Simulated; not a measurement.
Consider the cleavage of the Si–B bond: `C[SiH2]OB[SiH3]` + `NN[SiH3]` → `NN([SiH3])[SiH3]` + `BO[SiH2]C`.

Computed with an electronic-structure code on PBE0-D4/def2-TZVP structures; ΔE is electronic, products minus reactants. CBS: MP2 limit from def2 TZ/QZ plus the TZ coupled-cluster correction, frozen cores. DFT in def2-TZVPP. B3LYP here is the variant with VWN-RPA as its local correlation; programs differ in this. One conformer a species, not always the lowest.

| level | ΔE (eV) |
| --- | --- |
| BLYP-D4 | -0.76 |
| r2SCAN-D4 | -0.74 |
| B97M-V | -0.74 |
| r2SCAN0-D4 | -0.76 |
| B3LYP | -0.73 |
| BHLYP | -0.81 |
| CAM-B3LYP | -0.78 |
| CCSD/CBS(def2) | -0.82 |

(1) What does CCSD(T)/CBS give? (Best estimate.)

Largest T1 diagnostic among the species: 0.013.

Results:

(1) The program gave: -0.82 eV. The listed levels differ from it by 0.06, 0.08, 0.08, 0.06, 0.09, 0.01, 0.04, 0.00 eV.

The D4 term adds −0.05 eV with B3LYP and −0.03 eV with PBE0; it sums over pairs of atoms, weighted by their polarisabilities, and B3LYP, whose exchange is more repulsive, gets the larger term. From PBE to PBE0 (25 % exact exchange), in def2-TZVPP and without D4, ΔE moves by −0.06 eV.

CCSD(T)/CBS has its own doubt, a few kJ/mol and more with outer-core shells, so smaller differences from it don't rank the levels.

Wall times of runs on species here (9 to 14 atoms): BLYP-D4/def2-TZVPP single point (4 runs), 1 to 2.1 s each; CCSD(T)/def2-TZVPP single point (4 runs), 17 s to 10 min each. They ran on 2 to 4 threads of various AMD EPYC, Arm Neoverse and Intel Xeon processors (where recorded). Some hosts were shared, so the times are rough. The program was a development build.
